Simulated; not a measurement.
Cost and result up the ladder for InH2(nPr) (C₃H₉In) (13 atoms). Charge 0, multiplicity 1. Geometry: PBE0-D4/def2-SVP.

```xyz
13

In   -0.0255    1.0090    2.3309
H     0.5238    0.0806    3.6967
H    -0.0409    2.7462    2.4492
C    -0.6351    0.0255    0.4829
C     0.4992   -0.0942   -0.5362
C     0.0706   -0.7759   -1.8294
H    -1.4726    0.5988    0.0502
H    -1.0275   -0.9739    0.7351
H     1.3454   -0.6565   -0.1013
H     0.9021    0.9062   -0.7772
H    -0.7439   -0.2184   -2.3194
H     0.9038   -0.8517   -2.5460
H    -0.2994   -1.7957   -1.6355
```

The program on 4 threads of Arm Neoverse V2 on a shared host. Times are rough, and most runs start from the orbitals of an earlier one. ωB97M-V/def2-TZVP serves as the yardstick here, not as an exact answer. Differences are given only for rows in sets of like size (and for xTB, whose basis is part of the method), since another set adds its own error. Binding counts from free atoms at the same level (In doublet, H doublet, C triplet; other spins of the atoms weren't run), without zero-point energy or a counterpoise term.

In the def2 sets In takes a core potential, while STO-3G treats all electrons; there is no spin–orbit coupling. LC-ωPBE has ω = 0.4 bohr⁻¹. HSE06 is defined as in plane-wave codes, on full-range PBE exchange. Correlated methods freeze 7 core orbitals; core or outer-core shells of In are correlated, in sets that lack core-valence functions.

Correlated methods converge slowly with the basis.

```json
{"level": "HF/STO-3G", "functions": "51", "wall time": "0.3 s"}
{"level": "PBE-D4/def2-SVP", "functions": "113", "wall time": "1.1 s"}
{"level": "PBE0-D4/def2-SVP", "functions": "113", "wall time": "1.1 s"}
{"level": "LC-ωPBE/def2-TZVP", "functions": "197", "wall time": "2.2 s"}
{"level": "HSE06-D4/def2-TZVP", "functions": "197", "wall time": "2.5 s"}
{"level": "CAM-B3LYP-D4/def2-TZVP", "functions": "197", "wall time": "2.6 s"}
{"level": "PBE-D4/def2-TZVPD", "functions": "248", "wall time": "3.3 s"}
{"level": "PBE0-D4/def2-TZVP (with forces)", "functions": "197", "wall time": "3.5 s"}
{"level": "r2SCAN-D4/def2-TZVP", "functions": "197", "wall time": "3.6 s"}
{"level": "PBE0-D4/def2-TZVPD", "functions": "248", "wall time": "3.9 s"}
{"level": "r2SCANh-D4/def2-TZVP", "functions": "197", "wall time": "4 s"}
{"level": "r2SCAN-D4/def2-TZVPD", "functions": "248", "wall time": "4.9 s"}
{"level": "ωB97M-V/def2-TZVP", "functions": "197", "wall time": "7.5 s"}
{"level": "CCSD(T)/def2-TZVP", "functions": "197", "wall time": "76 s"}
```

Task: Estimate what each level gives for the binding energy per atom (eV).

Result: 
```
                          level  binding energy per atom (eV)  difference from ωB97M-V/def2-TZVP (eV)
                      HF/STO-3G                          3.67                                       –
                PBE-D4/def2-SVP                          3.58                                       –
               PBE0-D4/def2-SVP                          3.56                                       –
              LC-ωPBE/def2-TZVP                          3.53                                   -0.01
             HSE06-D4/def2-TZVP                          3.54                                    0.00
         CAM-B3LYP-D4/def2-TZVP                          3.54                                    0.01
              PBE-D4/def2-TZVPD                          3.56                                    0.03
PBE0-D4/def2-TZVP (with forces)                          3.54                                    0.00
            r2SCAN-D4/def2-TZVP                          3.53                                   -0.01
             PBE0-D4/def2-TZVPD                          3.54                                    0.00
           r2SCANh-D4/def2-TZVP                          3.52                                   -0.02
           r2SCAN-D4/def2-TZVPD                          3.53                                   -0.01
              ωB97M-V/def2-TZVP                          3.54                                    0.00
              CCSD(T)/def2-TZVP                          3.42                                   -0.12
```
